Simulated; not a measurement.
Molecular dynamics of H$_{6}$OW

Input:

```yaml
crystal:
  periodic: [false, false, false]
  atoms:
    - { symbol: W, position_ang: [-0.33694, -0.326193, -0.304365] }
    - { symbol: H, position_ang: [-0.01148, 0.179745, 1.256184] }
    - { symbol: H, position_ang: [1.229499, 0.081474, 0.118129] }
    - { symbol: H, position_ang: [0.001081, 1.330833, -0.070952] }
    - { symbol: H, position_ang: [-1.722923, 0.462646, 0.364265] }
    - { symbol: O, position_ang: [0.088925, -2.085938, 0.269909] }
    - { symbol: H, position_ang: [0.686073, -2.480544, 0.934454] }
    - { symbol: H, position_ang: [0.447364, 0.340878, -1.695324] }
basis:
  gaussian: { orbitals: def2-SVP }
hamiltonian:
  xc: blyp
  dispersion: d4
md:
  timestep: 0.25
  n_steps: 300
  ensemble: nvt_langevin
  temperature: 1500.0
  initial_velocities: maxwell_boltzmann
  seed: 517489
  friction: 0.005
```

Launched with:

```bash
$ dft run input.yaml --threads 1 --pin off --max-ram 2048MiB --backend cpu --events-out ev --progress --plain --runs-dir out
```

It starts from a relaxed structure.

Output, in part (step lines, the closing report, with atoms numbered from 0):

```
md step     0: t =     0.00 fs  T =  1312.5 K  F+E_penalty+E_count = -3966.26051628 eV  E_kin = 1.357230 eV  (31 SCF iters)
[... lines left out ...]
Total energy: -3965.66092690 eV, -145.7353510421 hartree
Atom 0 at    -0.344872    -0.390546    -0.292337 Å, force    -0.036794     0.328949     2.900948 eV/Å
Atom 1 at     0.083757     0.520400     1.040094 Å, force     0.022677    -0.683941     0.581013 eV/Å
Atom 2 at     1.142836     0.332018    -0.089740 Å, force     0.373639     0.019392    -0.421117 eV/Å
Atom 3 at    -0.161774     1.332310     0.072108 Å, force    -0.450906    -0.384861    -0.975335 eV/Å
Atom 4 at    -1.846761     0.355745     0.085761 Å, force    -0.320924     0.259961    -0.448632 eV/Å
Atom 5 at    -0.161667    -1.915822     0.865216 Å, force    -1.114305     0.543745    -5.324748 eV/Å
Atom 6 at    -0.003447    -1.965624     1.751298 Å, force     1.012112    -0.208861     4.560910 eV/Å
Atom 7 at     0.590178    -0.311244    -1.683315 Å, force     0.514500     0.125615    -0.873038 eV/Å
Dipole moment:    -0.112904    -0.336523     0.144554 e Å
```

The steps, from the saved trajectory:

```json
{"time (fs)": "0.0", "T (K)": "1312", "potential energy less start (eV)": "0.000"}
{"time (fs)": "2.5", "T (K)": "701", "potential energy less start (eV)": "0.461"}
{"time (fs)": "5.0", "T (K)": "587", "potential energy less start (eV)": "0.658"}
{"time (fs)": "7.5", "T (K)": "758", "potential energy less start (eV)": "0.524"}
{"time (fs)": "10.0", "T (K)": "680", "potential energy less start (eV)": "0.595"}
{"time (fs)": "12.5", "T (K)": "452", "potential energy less start (eV)": "0.784"}
{"time (fs)": "15.0", "T (K)": "611", "potential energy less start (eV)": "0.670"}
{"time (fs)": "17.5", "T (K)": "1024", "potential energy less start (eV)": "0.264"}
{"time (fs)": "20.0", "T (K)": "935", "potential energy less start (eV)": "0.438"}
{"time (fs)": "22.5", "T (K)": "545", "potential energy less start (eV)": "0.778"}
{"time (fs)": "25.0", "T (K)": "922", "potential energy less start (eV)": "0.425"}
{"time (fs)": "27.5", "T (K)": "692", "potential energy less start (eV)": "0.587"}
{"time (fs)": "30.0", "T (K)": "307", "potential energy less start (eV)": "0.960"}
{"time (fs)": "32.5", "T (K)": "339", "potential energy less start (eV)": "0.954"}
{"time (fs)": "35.0", "T (K)": "572", "potential energy less start (eV)": "0.643"}
{"time (fs)": "37.5", "T (K)": "727", "potential energy less start (eV)": "0.481"}
{"time (fs)": "40.0", "T (K)": "450", "potential energy less start (eV)": "0.721"}
{"time (fs)": "42.5", "T (K)": "497", "potential energy less start (eV)": "0.797"}
{"time (fs)": "45.0", "T (K)": "1091", "potential energy less start (eV)": "0.336"}
{"time (fs)": "47.5", "T (K)": "836", "potential energy less start (eV)": "0.444"}
{"time (fs)": "50.0", "T (K)": "546", "potential energy less start (eV)": "0.601"}
{"time (fs)": "52.5", "T (K)": "556", "potential energy less start (eV)": "0.651"}
{"time (fs)": "55.0", "T (K)": "818", "potential energy less start (eV)": "0.404"}
{"time (fs)": "57.5", "T (K)": "664", "potential energy less start (eV)": "0.644"}
{"time (fs)": "60.0", "T (K)": "609", "potential energy less start (eV)": "0.820"}
{"time (fs)": "62.5", "T (K)": "890", "potential energy less start (eV)": "0.465"}
{"time (fs)": "65.0", "T (K)": "927", "potential energy less start (eV)": "0.382"}
{"time (fs)": "67.5", "T (K)": "561", "potential energy less start (eV)": "0.729"}
{"time (fs)": "70.0", "T (K)": "463", "potential energy less start (eV)": "0.904"}
{"time (fs)": "72.5", "T (K)": "828", "potential energy less start (eV)": "0.564"}
{"time (fs)": "75.0", "T (K)": "667", "potential energy less start (eV)": "0.600"}
```

All steps were run. The mean temperature of the second half is 53 % below the set value. A run of 0.075 ps of so small a system gives no equilibrium averages.

The same pairs are bonded in the first frame and the last. Pairs count as bonded within 1.25 times the sum of covalent radii (0.12 Å more for H–H).

Last frame:

```xyz
8
Properties=species:S:1:pos:R:3
W -0.345 -0.391 -0.292
H 0.084 0.520 1.040
H 1.143 0.332 -0.090
H -0.162 1.332 0.072
H -1.847 0.356 0.086
O -0.162 -1.916 0.865
H -0.003 -1.966 1.751
H 0.590 -0.311 -1.683
```

Run time: 13 min on 1 thread of Arm Neoverse V1 (shared host), peak memory 0.13 GiB.
